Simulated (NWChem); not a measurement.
```csv
,SMILES,formula,geometry optimised at
A,[Ti](=[O])([CH3])[NH2],CH5NOTi,PBE0/def2-SVP
B,[OH][Mg][SH],MgH2SO,PBE0/def2-SVP
C,[OH][Sr][SH],SrH2SO,PBE0/def2-SVP
D,[Be]([SH])[OH],BeH2SO,PBE0/def2-SVP
```

Rank by static isotropic polarisability, lowest first, as NWChem gives it at PBE/def2-SVPD; def2 core potentials past Kr. Flexible species stand in one conformer each, which need not be the lowest.

D (43.1 bohr³), B (53.6 bohr³), A (62.7 bohr³), C (71.2 bohr³)
